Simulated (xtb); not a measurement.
The xtb input:
```
$ xtb mol.xyz --gfn 2 --chrg -1 --opt vtight --json

# file mol.xyz
7

C     -0.90648899     0.23457989     0.15302809
C      0.57642380     0.09264310     0.17294004
Cl    -1.66664410    -1.33406638     0.15988453
H     -1.25084305     0.82229629    -0.76933367
H      1.06732592     1.10565985     0.09210857
H      1.00222305    -0.44612343     1.01089997
H      0.95284979    -0.45650949    -0.83098375
```

**Question.** What does this run give for the total energy at the end of the optimisation, HOMO-LUMO gap?

**Answer.** 
The total energy at the end of the optimisation comes out as -10.9984 Eh and the HOMO-LUMO gap is 4.65 eV.
